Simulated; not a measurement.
`BB[SiH2]C` + HBr → `BBBr` + `C[SiH3]`  (cleavage of the B–Si bond)

Computed with an electronic-structure code on PBE0-D4/def2-TZVP structures; ΔE is electronic, products minus reactants. CCSD(T)/CBS is the MP2 limit (def2-TZVPP, def2-QZVPP) plus CCSD(T) − MP2 in def2-TZVPP, frozen cores. This one scheme is used for every species. Functionals use def2-TZVPP. HSE06 is defined as in plane-wave codes. For Br outer-core shells are correlated without core-valence functions, which leaves a few kJ/mol of doubt a bond. Scalar relativity is left out up to krypton. Each species was taken in one conformer, which may not be the lowest.

`BB[SiH2]C`:

Z-matrix (Å, degrees):
```
Si
B 1 2.029
C 1 1.879 2 111.8
H 1 1.495 2 105.0 3 -119.8
H 1 1.491 2 113.2 3 124.1
B 2 1.605 1 115.0 3 -130.7
H 2 1.197 1 115.2 3 49.4
H 3 1.092 1 110.6 2 -57.1
H 3 1.092 1 110.9 2 62.9
H 3 1.092 1 110.5 2 -177.4
H 6 1.201 2 122.8 1 -84.9
H 6 1.202 2 120.8 1 88.0
```

HBr:

Cartesian coordinates in Å:
```
Br 0.651 -0.049 0.281
H -0.651 0.049 -0.281
```

`BBBr`:

Z-matrix (Å, degrees):
```
B
B 1 1.645
H 1 1.198 2 121.5
H 1 1.198 2 121.5 3 176.7
Br 2 1.919 1 112.6 3 -88.4
H 2 1.192 1 131.3 3 91.6
```

`C[SiH3]`:

Z-matrix (Å, degrees):
```
C
Si 1 1.871
H 1 1.092 2 110.8
H 1 1.092 2 110.8 3 -120.0
H 1 1.092 2 110.8 3 120.0
H 2 1.488 1 110.7 3 -179.9
H 2 1.488 1 110.7 3 -59.9
H 2 1.488 1 110.7 3 60.1
```

```
    species  HSE06-D4 energy (Eh)
`BB[SiH2]C`            -381.83003
        HBr           -2574.46326
     `BBBr`           -2625.28089
  `C[SiH3]`            -331.04450
```

(1) Work out ΔE.

Largest T1 diagnostic among the species: 0.013.

Answers

(1) ΔE = (-2625.28089) + (-331.04450) − (-381.83003) − (-2574.46326) = -0.03210 Eh = -84.3 kJ/mol. CCSD(T)/CBS gives -95.1 kJ/mol.

Leaving LDA and LC-ωPBE aside and taking each functional with its dispersion term where it has one, the values, not all of them listed here, spread over 18.2 kJ/mol, from B2PLYP to PBE-D4. LDA lies +5.6 kJ/mol from PBE without D4. From r2SCAN to r2SCAN0 (25 % exact exchange), in def2-TZVPP and without D4, ΔE moves by −4.5 kJ/mol.

Wall-clock times of runs on species here (2 to 12 atoms): LC-wPBE/def2-TZVPP single point (4 runs), 0.55 to 4.1 s each on 2 to 4 threads; PBE-D4/def2-TZVPP single point (4 runs), 0.55 to 4 s each on 2 to 4 threads; CCSD(T)/def2-QZVPP single point, 6.5 s on 2 threads; PBE0-D4/def2-TZVP relaxation (4 runs), 2.5 s to 1.8 min each on 2 to 4 threads; MP2/def2-QZVPP single point (2 runs), 11 to 37 s each on 2 threads; PBE0-D4/def2-TZVP vibrational analysis (4 runs), 3.5 s to 3.5 min each on 2 to 4 threads. They ran on various AMD EPYC and Arm Neoverse processors. The hosts were shared, and the program was a development build.
